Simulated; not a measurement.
A set of 12 reactions (redistribution), with CCSD(T)/CBS values in kJ/mol:

```csv
reaction,ΔE
`C[SiH](F)C#N` + `CB(Cl)[SeH]` → `C[Si](C)(F)C#N` + `ClB[SeH]`,-6.0
`O=C[SiH]([SiH3])Cl` + `O[SiH2][SnH2][OH]` → `O[SiH2][SiH]([SiH3])Cl` + `O=[CH][SnH2][OH]`,24.4
`F[Si](F)(F)BCl` + `C=CB(Cl)Cl` → `F[Si](F)(F)B(Cl)Cl` + `C=CBCl`,-4.3
`C[SiH2][AsH2]` + `CC([SiH3])=S` → `C[SiH2]C(C)=S` + `[SiH3][AsH2]`,-7.1
`CC[SiH2][AlH2]` + `[AlH2][O][AlH2]` → `[AlH2][O][SiH2][AlH2]` + `C[CH2][AlH2]`,74.0
`[F][GeH2][CH2][GeH3]` + `C[SiH2]B(N)F` → `C[SiH2][GeH2][F]` + `NB(F)[CH2][GeH3]`,-47.8
`BC(F)OC=O` + `O[SiH2][SiH3]` → `B[SiH2]O` + `O=COC(F)[SiH3]`,33.9
`C#[C][Al]([NH2])[F]` + `[NH2][Ge]([NH2])([NH2])[F]` → `C#[C][Al]([NH2])[NH2]` + `[NH2][Ge]([NH2])([F])[F]`,44.3
`C[BH][AlH][SiH2]C` + `[OH][GeH2][F]` → `C[BH][AlH][F]` + `C[SiH2][GeH2][OH]`,-128.3
`[NH2][Ga]([NH2])[Cl]` + `C[CH2][GaH][Cl]` → `[NH2][Ga]([Cl])[Cl]` + `C[CH2][GaH][NH2]`,3.2
`SC[O][SnH3]` + `S[SiH2][GaH2]` → `[GaH2][SnH3]` + `SCO[SiH2]S`,-109.1
`[NH2][Zn][CH2]C=O` + `[GeH3][Br]` → `[NH2][Zn][Br]` + `O=C[CH2][GeH3]`,-63.4
```

Calculated with an electronic-structure code (gas phase, PBE0-D4/def2-TZVP geometries, no zero-point term in ΔE). CCSD(T)/CBS is the MP2 limit (def2-TZVPP, def2-QZVPP) plus CCSD(T) − MP2 in def2-TZVPP, frozen cores. Functionals use def2-TZVPP. B3LYP here is the variant with VWN-RPA as its local correlation; programs differ in this. Elements past krypton have def2 core potentials. For As, Br, Ga, Ge, Se, Sn outer-core shells are correlated without core-valence functions, which leaves a few kJ/mol of doubt a bond. Scalar relativity is left out up to krypton. One conformer a species, not always the lowest.

Problem. Give the mean, mean absolute and largest difference (level minus CCSD(T)/CBS, kJ/mol) for: r2SCAN-D4, PBE0-D4, ωB97X-V, ωB97M-V, B2PLYP, PBE0, B3LYP, MP2/def2-TZVPP, SCS-MP2/def2-TZVPP, CCSD/def2-TZVPP, CCSD(T)/def2-TZVPP, MP2/def2-QZVPP, HF/CBS(def2), MP2/CBS(def2). (An estimate is asked.)

Solution. Computed: 
| level | mean | mean absolute | largest |
| --- | --- | --- | --- |
| r2SCAN-D4 | 0.6 | 4.5 | 12.8 |
| PBE0-D4 | 1.0 | 4.5 | 11.3 |
| ωB97X-V | 0.3 | 2.8 | 8.1 |
| ωB97M-V | -0.7 | 3.0 | 9.9 |
| B2PLYP | 0.3 | 2.8 | 11.7 |
| PBE0 | 1.4 | 4.5 | 12.0 |
| B3LYP | 0.0 | 4.3 | 14.1 |
| MP2/def2-TZVPP | 1.0 | 2.6 | 11.6 |
| SCS-MP2/def2-TZVPP | 0.9 | 2.5 | 9.2 |
| CCSD/def2-TZVPP | 0.1 | 1.6 | -6.5 |
| CCSD(T)/def2-TZVPP | 0.8 | 2.2 | 7.6 |
| MP2/def2-QZVPP | 0.5 | 2.4 | 6.8 |
| HF/CBS(def2) | -2.3 | 6.9 | -17.1 |
| MP2/CBS(def2) | 0.2 | 2.3 | -7.3 |

The largest T1 diagnostic in the set is 0.016, for `[NH2][Zn][CH2]C=O` (customary mark 0.02).

CCSD(T)/CBS is a level of theory with its own doubt, and the functionals carry their triple-zeta basis error, so these figures describe this set and don't rank the functionals.

Wall-clock times of runs on species here (5 to 15 atoms): PBE0-D4/def2-TZVPP single point (48 runs), 0.85 to 11 s each on 2 to 4 threads; r2SCAN-D4/def2-TZVPP single point (48 runs), 1.6 to 13 s each on 2 to 4 threads; B97M-V/def2-TZVPP single point (36 runs), 2.7 to 17 s each on 2 to 4 threads; wB97M-V/def2-TZVPP single point (48 runs), 3.5 to 29 s each on 2 to 4 threads; PBE0-D4/def2-TZVP relaxation (48 runs), 4.6 s to 4 min each on 2 to 4 threads, plus one NVIDIA H100 GPU for one of the runs; CCSD(T)/def2-TZVPP single point (46 runs), 2.4 s to 22 min each on 2 to 4 threads, plus one NVIDIA H100 GPU for 3 of the runs. They ran on various AMD EPYC, Arm Neoverse and Intel Xeon processors (where recorded). Some hosts and some GPUs were shared with other jobs. The program was a development build.
